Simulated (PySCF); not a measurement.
Compound: Ga(NHMe2)H3, C₂H₁₀GaN.
Geometry (PBE0-D3(BJ)/def2-SVP, Å), atoms numbered from 1 in this order:
```
atom  x, y, z in Å
Ga1    0.1394    0.2855   -1.8500
N2     0.1669    0.3069    0.2882
C3     0.9604   -0.7988    0.8198
C4    -1.1888    0.3494    0.8326
H5     0.6371    1.1858    0.5079
H6     1.9736   -0.7597    0.3982
H7     0.5006   -1.7486    0.5115
H8     1.0192   -0.7728    1.9217
H9    -1.1894    0.4133    1.9345
H10   -1.7252    1.2119    0.4153
H11   -1.7235   -0.5624    0.5303
H12    1.7031    0.3086   -2.1119
H13   -0.6706    1.6260   -2.0948
H14   -0.6223   -1.0889   -2.0601
```

Level of theory: PySCF, PBE0-D3(BJ)/def2-SVP geometry optimisation, gas phase.

Take the most abundant isotopes and a rigid rotor. 

(1) What are A, B and C (cm⁻¹)?

(2) What kind of rotor is it?

(3) Is it planar, by Δ = Ic − Ia − Ib?

(4) List the rotational levels J(Ka,Kc) to J = 5 (MHz).

(5) Which types of transition are allowed, and where do some lines up to J = 2 fall?

Answers

(1) Ia = 65.69, Ib = 199.46, Ic = 242.88 u·Å²; 505379 MHz·u·Å²/I gives 7693, 2534 and 2081 MHz, that is A = 0.25661, B = 0.08452, C = 0.06941 cm⁻¹.

(2) An asymmetric top: κ = (2 × 2534 − 7693 − 2081)/(7693 − 2081) = -0.84.

(3) Not planar: Δ = Ic − Ia − Ib = -22.27 u·Å². For a rigid frame Δ = −2 Σ m c², so Σ m c² = 11.13 u·Å² lies off the ab plane: 8.77 from hydrogen and 2.36 from heavier atoms. The atom farthest from that plane is 1.60 Å away.

(4) Above 0(0,0):
J = 1: 1(0,1) 4615, 1(1,1) 9774, 1(1,0) 10227
J = 2: 2(0,2) 13815, 2(1,2) 18550, 2(1,1) 19909, 2(2,1) 35386, 2(2,0) 35415
J = 3: 3(0,3) 27545, 3(1,3) 31696, 3(1,2) 34413, 3(2,2) 49230, 3(2,1) 49372, 3(3,1) 76176, 3(3,0) 76177
J = 4: 4(0,4) 45724, 4(1,4) 49194, 4(1,3) 53717, 4(2,3) 67666, 4(2,2) 68086, 4(3,2) 94688, 4(3,1) 94696, 4(4,1) 132339, 4(4,0) 132339
J = 5: 5(0,5) 68257, 5(1,5) 71021, 5(1,4) 77785, 5(2,4) 90675, 5(2,3) 91635, 5(3,3) 117847, 5(3,2) 117878, 5(4,2) 155475, 5(4,1) 155475, 5(5,1) 203887, 5(5,0) 203887

(5) The dipole components are |μa| = 5.01 D, |μb| = 0.00 D, |μc| = 0.84 D; the mirror of this Cs structure is the ac plane, so μb vanishes by symmetry (the 0.01 D computed is a residue) and there are no b-type lines. The squared components, which scale the intensities, stand as 1.00 : 0.03 (a : c). Some lines, for components of 0.1 D or more:

| type | branch | J(Ka,Kc) | MHz | lower level (cm⁻¹) |
| --- | --- | --- | --- | --- |
| a | Q | 1(1,0) ← 1(1,1) | 453 | 0.326 |
| a | Q | 2(1,1) ← 2(1,2) | 1359 | 0.619 |
| a | R | 1(0,1) ← 0(0,0) | 4615 | 0.000 |
| c | Q | 2(1,2) ← 2(0,2) | 4735 | 0.461 |
| c | Q | 1(1,1) ← 1(0,1) | 5159 | 0.154 |
| a | R | 2(1,2) ← 1(1,1) | 8776 | 0.326 |
| a | R | 2(0,2) ← 1(0,1) | 9200 | 0.154 |
| a | R | 2(1,1) ← 1(1,0) | 9682 | 0.341 |
| c | R | 1(1,0) ← 0(0,0) | 10227 | 0.000 |
| c | R | 2(1,1) ← 1(0,1) | 15294 | 0.154 |
| c | Q | 2(2,1) ← 2(1,1) | 15478 | 0.664 |
| c | R | 2(2,0) ← 1(1,0) | 25188 | 0.341 |
| c | R | 2(2,1) ← 1(1,1) | 25613 | 0.326 |

No PBE0-D3(BJ)/def2-SVP frequencies stand behind this structure, so it isn't proved a minimum. These are rigid-rotor constants of the computed structure; measured ground-state constants (B0) also hold zero-point vibration. A rigid rotor knows nothing of internal rotation, which can split or shift real lines. Quadrupole hyperfine structure (14N, 69Ga) is left out.

Run time: the PBE0-D3(BJ)/def2-SVP geometry optimisation behind this (14 atoms in its input) needed 2.1 min on one thread of Intel Xeon at 2.5 GHz, with a peak memory of 0.51 GiB. The host was shared with other jobs.
